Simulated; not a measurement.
Species: Ti3+. Configuration: [Ar] 3d1 (the NIST ground configuration). Calculated with a radial shooting solver on a logarithmic mesh with Libxc functionals: Dirac Kohn-Sham, PBE, spin-unpolarised, spherical densities, point nucleus; open shells are shared between the two j in proportion to 2j + 1.

Normalised radial functions P(r) = r R(r) (large component), r in bohr:

```
   r/bohr * 2p3/2, o 3p3/2, + 3d5/2 (the largest magnitude, 1.79, reaches the edge; | marks zero, & curves that meet)
 0.005793                             &
 0.007543                             &
 0.009822                             &
  0.01279                             &*
  0.01665                             &*
  0.02169                             +o*
  0.02824                             +o *
  0.03677                             + o  *
  0.04788                             + o    *
  0.06234                             +   o     *
  0.08118                             +    o        *
   0.1057                             |+    o           *
   0.1376                             |+      o              *
   0.1792                             | +     o                 *
   0.2334                             |  +   o                   *
   0.3039                             |   o+                   *
   0.3957                           o |      +           *
   0.5152                     o       |         + *
   0.6709                o            |     *     +
   0.8736             o               | *          +
    1.138               o             |*           +
    1.481                   o         *          +
    1.929                        o    *       +
    2.511                           o *    +
     3.27                            o* +
    4.258                             &+
    5.545                             &
     7.22                             &
    9.402                             &
```

2p3/2: eigenvalue -476.18 eV, 0 radial nodes, <r> = 0.291 bohr, 90 % of the charge inside 0.478 bohr. 3p3/2: eigenvalue -70.684 eV, 1 radial node at r = 0.369 bohr, <r> = 1.06 bohr, 90 % of the charge inside 1.62 bohr. 3d5/2: eigenvalue -34.666 eV, 0 radial nodes, <r> = 1.26 bohr, 90 % of the charge inside 2.09 bohr.

The calculation behind this took 0.09 s of wall time on one thread (processor not recorded).
